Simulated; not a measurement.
The structure below was handed to an optimiser as a first guess. [CuH]+, multiplicity 4.

```xyz
2

Cu     0.3922     0.1074    -0.5642
H     -0.3922    -0.1074     0.5642
```
Charge +1, spin multiplicity 4.

Problem. What does the optimisation end at, by PBE0/def2-TZVP, unrestricted?

Solution. After 9 energy evaluations the energy has fallen by 1.98 eV and it ends as a complex of Cu + H (closest contact Cu1···H2 3.1 Å, total charge +1). Against the intended bonding: No longer counted as bonds: Cu1–H2 (1.39 → 3.08 Å). The end point (C∞v): minimum.

Final geometry:
```xyz
2

Cu     0.8680     0.2377    -1.2486
H     -0.8680    -0.2377     1.2486
```

At this level the state lies 3.91 eV above the end found at multiplicity 2. At the end point <S²> = 3.75. Which piece holds the charge and spin is not read from the run. Bonds are judged by distance (1.2 times the sum of covalent radii, 1.32 for bridging hydrogen, 1.5 where pieces are held stiffly; atoms across a flat four-ring of two O, N, S or halogen bridges, and doubly bridged s-block atoms, are not joined).
